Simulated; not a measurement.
Species: Lr5+. Configuration: [Rn] 5f(5/2: 6, 7/2: 5) 6d(3/2: 1, 5/2: 0) (not the ground configuration). Method: Dirac Kohn-Sham, PBE, spin-unpolarised, spherical densities, finite nucleus; Fermi nuclear charge, rms radius 5.95 fm (estimated from 0.836 A^(1/3) + 0.57 fm); computed with a radial shooting solver on a logarithmic mesh with Libxc functionals.

X-ray form factor f0, the Fourier transform of the density (f0(0) = 98):

sin(theta)/lambda (1/angstrom),f0 (electrons)
0.05,97.233
0.1,95.036
0.15,91.693
0.2,87.577
0.25,83.070
0.3,78.485
0.4,69.882
0.5,62.574
0.6,56.555
0.8,47.356
1,40.616
1.25,34.274
1.5,29.256
2,21.531

The calculation behind this took 0.2 s of wall time on one thread (processor not recorded).
